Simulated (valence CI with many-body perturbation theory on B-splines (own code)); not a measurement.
# Rg89+: magnetic and hyperfine properties of the levels

Level of theory: relativistic CI+MBPT: four valence electrons over a frozen Dirac-Fock core [Ar], a basis of 7 s, 7 p, 8 d, 6 f, 4 g, 1 h functions for each j, with the one-electron correlation potential Σ1 (screened to all orders), the two-electron term Σ2, the three-electron term Σ3, Breit, model QED; selected single and double excitations, second order for the rest, scaled by the run's own slope (own B-spline code, finite nucleus).

The last digits are not significant, and no measured levels were compared; by estimate large intervals hold to a few tenths of a per cent, small ones and those within an open d or f shell to about a per cent. Excitations out of the core, of the other parity, are not computed and may begin above about 421 eV (a cautious bound); beyond it only levels of the ground parity were kept, without lifetimes. Only levels of the ground parity were solved; by the run's estimate the other parity begins above the list, which can be wrong where configurations are misplaced. The start configuration was taken from a lighter ion of the sequence.

A/g_I is the dipole constant over the nuclear g factor μ/I (μ in nuclear magnetons, uniformly magnetised nucleus), B/Q the quadrupole constant per barn. Both hold the static response of the core; the bare values leave it out. Large factors of s and p1/2 electrons are usually good to 5 to 10 %; those of open d and f shells near neutrality can be off by tens of per cent, and small factors of p3/2, d and f electrons come from cancelling terms and can be off by a factor of two or in sign, in half-filled shells by more. B is blank for J = 1/2, where it vanishes, and for nearly pure S terms. Energies count from the lowest level. Levels with J = 0 are left out.

Levels are named by their leading jj configuration (3d3/2^4 stands for four electrons in 3d with j = 3/2), which in mixed levels can hold well under half, so a name can repeat and another be missing.

```
              Level  E (Ry)      g  A/g_I (MHz)  A/g_I bare  B/Q (MHz/b)  B/Q bare
(3d3/2^3 3d5/2) J=1  34.486  1.473       -68100      -60600        67200     66300
(3d3/2^3 3d5/2) J=4  35.608  1.024       278000      282000       -17500    -21000
(3d3/2^3 3d5/2) J=2  36.417  1.140       188000      193000       354000    353000
(3d3/2^3 3d5/2) J=3  36.746  1.060       252000      256000       276000    274000
```

Time and hardware: the run behind this took 15 s (wall time) on one thread of Intel Xeon at 2.3 GHz. The host was shared, so the time is rough.
